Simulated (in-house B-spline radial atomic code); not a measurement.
Checks on a self-consistent run for the neptunium ion Np⁶⁰⁺, [Ar] 3d10 4s2 4p3. Level of theory: Dirac-Hartree-Fock, average of configuration, Fermi nucleus of rms radius 5.74355 fm; calculated with a B-spline radial code for spherical atoms.

```json
{"orbital": "1s1/2", "q": "2", "ε (Eh)": "-4525.76863", "<1/r>": "124.828", "<r²>": "0.000254051", "small-component weight": "0.13055"}
{"orbital": "2s1/2", "q": "2", "ε (Eh)": "-961.72800", "<1/r>": "31.7052", "<r²>": "0.00371959", "small-component weight": "0.030951"}
{"orbital": "2p1/2", "q": "2", "ε (Eh)": "-931.78396", "<1/r>": "31.6112", "<r²>": "0.00256209", "small-component weight": "0.031044"}
{"orbital": "2p3/2", "q": "4", "ε (Eh)": "-782.67186", "<1/r>": "23.1098", "<r²>": "0.00371216", "small-component weight": "0.026187"}
{"orbital": "3s1/2", "q": "2", "ε (Eh)": "-338.01876", "<1/r>": "11.749", "<r²>": "0.0232701", "small-component weight": "0.011017"}
{"orbital": "3p1/2", "q": "2", "ε (Eh)": "-324.76343", "<1/r>": "11.627", "<r²>": "0.0208819", "small-component weight": "0.010923"}
{"orbital": "3p3/2", "q": "4", "ε (Eh)": "-288.54790", "<1/r>": "9.40149", "<r²>": "0.0263374", "small-component weight": "0.0096002"}
{"orbital": "3d3/2", "q": "4", "ε (Eh)": "-268.48552", "<1/r>": "9.25483", "<r²>": "0.0196178", "small-component weight": "0.0093826"}
{"orbital": "3d5/2", "q": "6", "ε (Eh)": "-261.14651", "<1/r>": "8.8082", "<r²>": "0.0210543", "small-component weight": "0.0090469"}
{"orbital": "4s1/2", "q": "2", "ε (Eh)": "-163.30277", "<1/r>": "5.61084", "<r²>": "0.0907922", "small-component weight": "0.004933"}
{"orbital": "4p1/2", "q": "1", "ε (Eh)": "-157.57563", "<1/r>": "5.54411", "<r²>": "0.088129", "small-component weight": "0.0048771"}
{"orbital": "4p3/2", "q": "2", "ε (Eh)": "-145.29566", "<1/r>": "4.77104", "<r²>": "0.103876", "small-component weight": "0.0044516"}
```

Electron-electron repulsion V_ee = 3986.9179 hartree.

Task: What total energy follows from the eigenvalues?

Result: The eigenvalues count the repulsion twice, so E = Σqε - V_ee = -21864.598 - 3986.918 = -25851.516 hartree; the run printed -25851.516.

Task: Does the Dirac virial theorem hold?

Result: For a point nucleus E = -2c²Σq·w, with w the small-component weight. Here Σq·w = 0.68757 and c = 137.0360, so the ratio E/(-2c²Σq·w) is 1.001082; the finite nucleus accounts for the departure from 1.

Task: What diamagnetic shielding (Lamb formula) and susceptibility (Langevin formula) do the radii give?

Result: σ = (α²/3)Σq<1/r> = 669.262/(3·137.036²) = 11880 ppm, and χ = -0.79199×10⁻⁶·Σq<r²> = -0.7158×10⁻⁶ cm³/mol with Σq<r²> = 0.90384 bohr². Both are non-relativistic formulas without the paramagnetism of open shells; for so heavy an element the full relativistic shielding is larger by tens of per cent.

Time and hardware: a run of the calculation behind this took 0.65 s on one thread (processor not recorded).
